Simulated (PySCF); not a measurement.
A series of related molecules.

All values: PBE0/pcSseg-1 (PySCF) at GFN2-xTB geometries, gas phase, one conformer each.

Problem. Rank by dipole moment, lowest first.
A. `[CH3:1][NH:2][Si@@H:3]1[Si@H:4]([Cl:5])[Si@@H:6]([CH3:7])[Si@@H:8]1[Cl:9]` with C1–N2–Si3–Si4 172°, N2–Si3–Si4–Cl5 -13°, Si3–Si4–Si6–C7 -105°, Si4–Si6–Si8–Cl9 104°, N2–Si3–Si8–Si6 120°
B. `[CH2:1]=[CH:2][Si@H:3]1[Si@@H:4]([Cl:5])[Si@H:6]([CH3:7])[Si@@H:8]1[Cl:9]` with C1–C2–Si3–Si4 130°
C. `[CH2:1]=[N:2][Si@@H:3]1[Si@H:4]([Cl:5])[Si@@H:6]([CH3:7])[Si@@H:8]1[Cl:9]` with C1–N2–Si3–Si4 78°, N2–Si3–Si4–Cl5 -19°, Si3–Si4–Si6–C7 -104°, Si4–Si6–Si8–Cl9 106°, N2–Si3–Si8–Si6 122°
D. `[CH3:1][Si@H:2]1[Si@@H:3]([Cl:4])[Si@H:5]([OH:6])[Si@@H:7]1[Cl:8]` with Si3–Si5–O6–H -159°
E. `[CH3:1][Si@H:2]1[Si@H:3]([Cl:4])[SiH2:5][Si@@H:6]1[Cl:7]` with C1–Si2–Si3–Cl4 -142°, Si2–Si3–Si5–Si6 7°, Si3–Si5–Si6–Cl7 107°, C1–Si2–Si6–Si5 -104°
F. `[CH3:1][Si@H:2]1[Si@@H:3]([Cl:4])[Si@@H:5]([Cl:6])[Si@@H:7]1[Cl:8]` with C1–Si2–Si3–Cl4 -15°, Si2–Si3–Si5–Cl6 -103°, Si3–Si5–Si7–Cl8 104°, C1–Si2–Si7–Si5 -104°

Solution. B (0.10 D), D (0.77 D), F (1.60 D), C (2.10 D), A (2.26 D), E (3.22 D).

Problem. Rank by the highest IAO charge on any atom, lowest value first.
A. `C[Si@H]1[Si@@H](Cl)[Si@H](O)[Si@@H]1Cl`
B. `[Si@@H]1([Si@@H](Cl)[Si@@H]([Si@H]1Cl)P)C`
C. `Cl[Si@H]1[Si@H]([Si@@H](Cl)[Si@@H]1C)C`
D. `N([Si@H]1[Si@H]([Si@@H]([Si@H]1Cl)C)Cl)=C`

Solution. C (+0.360 e), B (+0.381 e), D (+0.464 e), A (+0.619 e).

Problem. Rank by HOMO energy, highest first.
A. `[Si@H]1([Si@@H]([Si@H]([Si@@H]1Cl)C)Cl)C`
B. `C=C[Si@H]1[Si@@H](Cl)[Si@H](C)[Si@@H]1Cl`
C. `C=N[Si@@H]1[Si@H](Cl)[Si@@H](C)[Si@@H]1Cl`
D. `C[Si@H]1[Si@H](Cl)[SiH2][Si@@H]1Cl`
E. `CN[Si@@H]1[Si@H](Cl)[Si@@H](C)[Si@@H]1Cl`

Solution. E (-6.51 eV), C (-6.75 eV), B (-7.07 eV), A (-7.20 eV), D (-7.37 eV).

All values together:

| SMILES | change | formula | μ (D) | HOMO (eV) | LUMO (eV) | lowest IAO charge (e) | highest IAO charge (e) | lowest Hirshfeld charge (e) | highest Hirshfeld charge (e) |
| --- | --- | --- | --- | --- | --- | --- | --- | --- | --- |
| C[Si@H]1[Si@H](Cl)[SiH2][Si@@H]1Cl | parent | CH8Cl2Si4 | 3.22 | -7.37 | -2.18 | -0.690 (C) | +0.375 (Si) | -0.210 (C) | +0.190 (Si) |
| CN[Si@@H]1[Si@H](Cl)[Si@@H](C)[Si@@H]1Cl | H on Si replaced by NHCH3 | C2H11Cl2NSi4 | 2.26 | -6.51 | -2.20 | -0.689 (C) | +0.477 (Si) | -0.237 (N) | +0.207 (Si) |
| C[Si@H]1[Si@H](Cl)[Si@H](C)[Si@@H]1Cl | H on Si replaced by CH3 | C2H10Cl2Si4 | 2.68 | -7.20 | -2.11 | -0.689 (C) | +0.360 (Si) | -0.210 (C) | +0.185 (Si) |
| C[Si@H]1[Si@@H](Cl)[Si@@H](CCl)[Si@@H]1Cl | H on Si replaced by CH2Cl | C2H9Cl3Si4 | 0.71 | -7.31 | -2.18 | -0.685 (C) | +0.371 (Si) | -0.210 (C) | +0.187 (Si) |
| C=N[Si@@H]1[Si@H](Cl)[Si@@H](C)[Si@@H]1Cl | H on Si replaced by N=CH2 | C2H9Cl2NSi4 | 2.10 | -6.75 | -2.29 | -0.689 (C) | +0.464 (Si) | -0.230 (N) | +0.199 (Si) |
| C[Si@H]1[Si@@H](Cl)[Si@H](P)[Si@H]1Cl | H on Si replaced by PH2 | CH9Cl2PSi4 | 1.48 | -7.38 | -2.05 | -0.681 (C) | +0.381 (Si) | -0.205 (C) | +0.188 (Si) |
| C[Si@H]1[Si@@H](Cl)[Si@H](O)[Si@@H]1Cl | H on Si replaced by OH | CH8Cl2OSi4 | 0.77 | -7.13 | -2.30 | -0.788 (O) | +0.619 (Si) | -0.306 (O) | +0.245 (Si) |
| C[Si@H]1[Si@@H](Cl)[Si@@H](Cl)[Si@@H]1Cl | H on Si replaced by Cl | CH7Cl3Si4 | 1.60 | -7.36 | -2.54 | -0.685 (C) | +0.364 (Si) | -0.207 (C) | +0.188 (Si) |
| C=C[Si@H]1[Si@@H](Cl)[Si@H](C)[Si@@H]1Cl | H on Si replaced by vinyl | C3H10Cl2Si4 | 0.10 | -7.07 | -2.19 | -0.683 (C) | +0.361 (Si) | -0.208 (C) | +0.183 (Si) |

Conformers: `[CH3:1][Si@H:2]1[Si@H:3]([Cl:4])[SiH2:5][Si@@H:6]1[Cl:7]` with C1–Si2–Si3–Cl4 -142°, Si2–Si3–Si5–Si6 7°, Si3–Si5–Si6–Cl7 107°, C1–Si2–Si6–Si5 -104°; `[CH3:1][NH:2][Si@@H:3]1[Si@H:4]([Cl:5])[Si@@H:6]([CH3:7])[Si@@H:8]1[Cl:9]` with C1–N2–Si3–Si4 172°, N2–Si3–Si4–Cl5 -13°, Si3–Si4–Si6–C7 -105°, Si4–Si6–Si8–Cl9 104°, N2–Si3–Si8–Si6 120°; `[CH3:1][Si@H:2]1[Si@H:3]([Cl:4])[Si@H:5]([CH3:6])[Si@@H:7]1[Cl:8]` with C1–Si2–Si3–Cl4 -141°, Si2–Si3–Si5–C6 124°, Si3–Si5–Si7–Cl8 109°, C1–Si2–Si7–Si5 -105°; `[CH3:1][Si@H:2]1[Si@@H:3]([Cl:4])[Si@@H:5]([CH2:6][Cl:7])[Si@@H:8]1[Cl:9]` with Si3–Si5–C6–Cl7 55°, C1–Si2–Si3–Cl4 -12°, Si2–Si3–Si5–C6 -101°, Si3–Si5–Si8–Cl9 103°, C1–Si2–Si8–Si5 -107°; `[CH2:1]=[N:2][Si@@H:3]1[Si@H:4]([Cl:5])[Si@@H:6]([CH3:7])[Si@@H:8]1[Cl:9]` with C1–N2–Si3–Si4 78°, N2–Si3–Si4–Cl5 -19°, Si3–Si4–Si6–C7 -104°, Si4–Si6–Si8–Cl9 106°, N2–Si3–Si8–Si6 122°; `[CH3:1][Si@H:2]1[Si@@H:3]([Cl:4])[Si@H:5]([PH2:6])[Si@H:7]1[Cl:8]` with Si3–Si5–P6–H 180° and 87°, C1–Si2–Si3–Cl4 13°, Si2–Si3–Si5–P6 95°, Si3–Si5–Si7–Cl8 -104°, C1–Si2–Si7–Si5 -126°; `[CH3:1][Si@H:2]1[Si@@H:3]([Cl:4])[Si@H:5]([OH:6])[Si@@H:7]1[Cl:8]` with Si3–Si5–O6–H -159°; `[CH3:1][Si@H:2]1[Si@@H:3]([Cl:4])[Si@@H:5]([Cl:6])[Si@@H:7]1[Cl:8]` with C1–Si2–Si3–Cl4 -15°, Si2–Si3–Si5–Cl6 -103°, Si3–Si5–Si7–Cl8 104°, C1–Si2–Si7–Si5 -104°; `[CH2:1]=[CH:2][Si@H:3]1[Si@@H:4]([Cl:5])[Si@H:6]([CH3:7])[Si@@H:8]1[Cl:9]` with C1–C2–Si3–Si4 130°.

Problem. Give the shifts from the parent, `C[Si@H]1[Si@H](Cl)[SiH2][Si@@H]1Cl`.

Solution. 
| SMILES | change in μ (D) | change in HOMO (eV) | change in LUMO (eV) |
| --- | --- | --- | --- |
| CN[Si@@H]1[Si@H](Cl)[Si@@H](C)[Si@@H]1Cl | -0.96 | +0.86 | -0.02 |
| C[Si@H]1[Si@H](Cl)[Si@H](C)[Si@@H]1Cl | -0.54 | +0.17 | +0.07 |
| C[Si@H]1[Si@@H](Cl)[Si@@H](CCl)[Si@@H]1Cl | -2.51 | +0.06 | 0.00 |
| C=N[Si@@H]1[Si@H](Cl)[Si@@H](C)[Si@@H]1Cl | -1.12 | +0.62 | -0.11 |
| C[Si@H]1[Si@@H](Cl)[Si@H](P)[Si@H]1Cl | -1.74 | -0.01 | +0.13 |
| C[Si@H]1[Si@@H](Cl)[Si@H](O)[Si@@H]1Cl | -2.45 | +0.24 | -0.12 |
| C[Si@H]1[Si@@H](Cl)[Si@@H](Cl)[Si@@H]1Cl | -1.62 | +0.01 | -0.36 |
| C=C[Si@H]1[Si@@H](Cl)[Si@H](C)[Si@@H]1Cl | -3.12 | +0.30 | -0.01 |

Timing: 9 timed runs behind this (PBE0/pcSseg-1 NMR shielding; inputs of 15 to 20 atoms) took 40 s to 2.7 min of wall time each (median 1.9 min), on one thread of Arm Neoverse N1 or Arm Neoverse V2. The hosts were shared, so the times are rough.
